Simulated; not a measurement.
Stretching the Si2–H4 bond in Cl2H2Si (SMILES Cl[SiH2]Cl) (multiplicity 1 held, fragments rigid). Energies count from the point at 1.470 Å.
Geometry at that point (charge 0, multiplicity 1):
```
atom    x (Å)    y (Å)    z (Å)
----  -------  -------  -------
Cl    -1.6761   0.4337  -0.0037
Si    -0.0115  -0.7660   0.0237
Cl     1.6883   0.3828  -0.0216
H     -0.0165  -1.5412   1.2727
H     -0.0307  -1.6168  -1.1749
```

Restricted levels (R-, RO-) in cc, def2 and unpolarised 6-31G sets keep to the state of the molecule at rest. U- levels take the lowest unrestricted solution at each point, which mixes spins at long bonds. Active spaces are followed from a long bond inwards. Curves can end on different states.

Cores are frozen in the correlated methods.

Programs: an electronic-structure code (Gaussian basis) for Hartree–Fock, density functionals and correlated methods. Each number belongs to the level named beside it.

```csv
level,energy at R = 4.704 Å (eV)
U-HF/cc-pV(D+d)Z,3.332
U-MP2/cc-pV(D+d)Z,3.906
U-SCS-MP2/cc-pV(D+d)Z,4.014
R-CCSD/cc-pV(D+d)Z,4.513
R-CCSD(T)/cc-pV(D+d)Z,3.647
U-CCSD(T)/cc-pV(D+d)Z,4.014
"CASSCF(2,2)/cc-pV(D+d)Z",?
"FIC-NEVPT4(SD) on CASSCF(2,2)/cc-pV(D+d)Z",4.002
"FIC-MRCISD+Q on CASSCF(2,2)/cc-pV(D+d)Z",4.025
```

At this length restricted coupled cluster on a closed-shell reference has broken down: R-CCSD ends too high and R-CCSD(T) too low, against about 4.0 eV from U-CCSD(T), NEVPT4(SD) and MRCISD+Q, so those two values show a failure of the method and not the bond's true energy.

### Question
Fill in the missing entries.

### Answer

- CASSCF(2,2)/cc-pV(D+d)Z, energy at R = 4.704 Å (eV): 3.730

Doubts at one or more of the structures used: a spin-contaminated determinant (U-HF/cc-pV(D+d)Z, U-MP2/cc-pV(D+d)Z, U-SCS-MP2/cc-pV(D+d)Z, U-CCSD(T)/cc-pV(D+d)Z); other coupled-cluster roots lie near (R-CCSD/cc-pV(D+d)Z, R-CCSD(T)/cc-pV(D+d)Z); a restricted determinant that unrestricted orbitals would lower (R-CCSD/cc-pV(D+d)Z, R-CCSD(T)/cc-pV(D+d)Z).

The program is a code for electronic structure.
